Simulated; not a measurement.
Problem. The mean radii <r> (bohr) of the occupied orbitals of an atom or ion are listed with their occupations. Method: scalar-relativistic Kohn-Sham, OLYP, spin-polarised, spherical densities, finite nucleus; Fermi nuclear charge, rms radius of each element as measured or else 0.836 A^(1/3) + 0.57 fm; computed with a radial shooting solver on a logarithmic mesh with Libxc functionals.

| orbital | occ. | <r> |
|---|---|---|
| 1s down | 1 | 0.01087 |
| 1s up | 1 | 0.01087 |
| 2s up | 1 | 0.04559 |
| 2s down | 1 | 0.04559 |
| 2p up | 3 | 0.04465 |
| 2p down | 3 | 0.04465 |
| 3s up | 1 | 0.1184 |
| 3s down | 1 | 0.1184 |
| 3p up | 3 | 0.1262 |
| 3p down | 3 | 0.1262 |
| 3d up | 5 | 0.1159 |
| 3d down | 5 | 0.1159 |
| 4s up | 1 | 0.2530 |
| 4s down | 1 | 0.2530 |
| 4p up | 3 | 0.2795 |
| 4p down | 3 | 0.2795 |
| 4d up | 5 | 0.2885 |
| 4d down | 5 | 0.2885 |
| 4f up | 7 | 0.2759 |
| 4f down | 7 | 0.2759 |
| 5s up | 1 | 0.5055 |
| 5s down | 1 | 0.5055 |
| 5p up | 3 | 0.5787 |
| 5p down | 3 | 0.5788 |
| 5d up | 5 | 0.6596 |
| 5d down | 5 | 0.6594 |
| 6p up | 3 | 1.311 |
| 6p down | 3 | 1.298 |
| 5f up | 7 | 0.8399 |
| 5f down | 7 | 0.8337 |
| 6d up | 3 | 1.772 |
| 6f up | 2 | 3.419 |

Name the element and its charge. Open shells, if any, are filled with parallel spins first.

Solution. Z = 106, seaborgium, charge +3: Sg3+ in [Xe] 4f14 5d10 5f14 6p6 6d3 6f2. The 1s radius gives Z: for a bare nucleus <r> = (2 gamma + 1)/(2Z) with gamma = sqrt(1 - (Z/c)^2), 0.0107 bohr for Z = 106, and screening makes it slightly larger (0.01087 here). The occupations add up to 103, and the charge is Z minus that.

Cost: the run behind this needed 0.55 s of wall time on one thread (processor not recorded).
